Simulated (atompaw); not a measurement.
## Sb: PAW (atompaw) pseudisation with PBE, scalar-relativistic reference atom.

atompaw 4.2.0.5 input, output lines left out:

```
Sb 51
GGA-PBE scalarrelativistic loggrid 1500 logderivrange -4 5 226
5 5 4 0 0 0
5 1 1.5
0 0 0
c
c
c
c
v
c
c
c
v
c
c
1
2.50 2.25 2.05 2.00
y
-1.45
n
y
3.85
n
custom rrkj gramschmidtortho besselshape
2 0.5 troulliermartins
2.50
2.50
2.50
2.50
```

(1) Is a potential produced?

Answers

(1) No. atompaw 4.2.0.5 stopped with "atompaw: The overlap operator has at least one negative eigenvalue!": the overlap operator built from these waves and projectors is not positive definite.

The atompaw run behind this lasted 1.3 s of wall time on one thread (processor not recorded).
